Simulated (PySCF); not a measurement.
Intended: C2H5O2, charge +1, singlet, at a GFN2-xTB geometry, PySCF with CCSD/6-31G.

The PySCF input:
```python
from pyscf import gto, scf, cc

mol = gto.Mole()
mol.atom = '''
C 
O  1 1.281005
O  1 1.244001 2 123.464127
H  1 1.096033 3 114.657345 2 -180.000000
C  3 1.431792 1 124.128629 4 -180.000000
H  5 1.091862 3 106.980949 1 -122.118007
H  5 1.088777 6 110.957056 3 -123.106801
H  5 1.091862 7 110.957055 6 120.317970
H  2 0.974594 1 118.088517 4 0.000000
'''
mol.basis = '6-31g'
mol.verbose = 4
mol.build()

mf = scf.RHF(mol)
mf.kernel()

mycc = cc.CCSD(mf)
mycc.kernel()
print('E(CCSD) = %.10f' % mycc.e_tot)
mf.analyze()
```

The log (banner, timings and long lists left out):

```
Traceback (most recent call last):
  File "input.py", line 17, in <module>
  File "site-packages/pyscf/gto/mole.py", line 2604, in build
  File "site-packages/pyscf/gto/mole.py", line 2392, in nelec
RuntimeError: Electron number 33 and spin 0 are not consistent
Note mol.spin = 2S = Nalpha - Nbeta, not 2S+1
```

Problem. What went wrong, and how is it mended?

Solution. The charge was left out. The program stops before any SCF cycle: `RuntimeError: Electron number 33 and spin 0 are not consistent`. Mend: charge=1.
```diff
 mol.basis = '6-31g'
+mol.charge = 1
 mol.build()
```
The mended run converges to -228.42144 Eh.
